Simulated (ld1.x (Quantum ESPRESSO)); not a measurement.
# LDA (PZ) PAW dataset for iron (Fe), scalar-relativistic all-electron reference.

```
Element                 : iron
Generator               : ld1.x (Quantum ESPRESSO) 7.5
Type                    : PAW
Functional              : LDA (PZ)
Relativity              : scalar-relativistic
Frozen core             : [Ne] 3s2
Valence charge          : 14
Reference configuration : 3p6 3d6 4s2 4p0
Partial waves           : 4s (bound): rcut 1.65, rcutus 2.25 bohr; 4s channel at 1 Ry: rcut 1.65, rcutus 2.25 bohr; 3p (bound): rcut 1.20, rcutus 1.65 bohr; 4p (bound, empty): rcut 1.20, rcutus 1.65 bohr; 3d (bound): rcut 1.25, rcutus 1.75 bohr; 3d channel at 0.25 Ry: rcut 1.25, rcutus 1.75 bohr
Local potential         : all-electron potential smoothed inside 2.05 bohr (lloc = -2)
Core correction         : a·sin(br)/r model core inside 1.30 bohr
Augmentation charge     : BESSEL, radius 1.20 bohr
```

All-electron outer shells of the reference configuration (LDA (PZ), scalar-relativistic, ld1.x):

| shell | level (eV) | outermost node (bohr) | outermost maximum (bohr) |
| --- | --- | --- | --- |
| 2p | -698.00 | – | 0.18 |
| 3s | -93.51 | 0.33 | 0.70 |
| 3p | -59.93 | 0.30 | 0.72 |
| 3d | -7.75 | – | 0.71 |
| 4s | -5.49 | 1.01 | 2.38 |
| 4p | -1.44 | 1.10 | 3.29 |

(1) Estimate the cutoffs (Ry, on a coarse ladder) from which the occupation-weighted sum of valence levels, in a spherical-Bessel basis at the reference potential, stays within 10 and 1 mRy of its value at 400 Ry.

(2) What does a ghost test show?

(3) Is the overlap operator S = 1 + Σ q|β⟩⟨β| positive definite (Bessel basis up to 400 Ry)?

Answers

(1) 35 Ry and 60 Ry.

(2) No extra level below or beside the all-electron valence levels (s, p, d, f tested).

(3) Yes: its lowest eigenvalue is 0.08 (p channel).

Its largest configuration-test error is -1.7 meV (3p6 3d6 4s0 4p0). Test run stopped at test 6 of 9 (negative rho), 1 before it not solved. Not counted: 3p6 3d5 4s0 4p0 (solver errors, printed error -1592 eV).

Cost: the run behind this took 2.5 s (wall time) on one thread (processor not recorded).
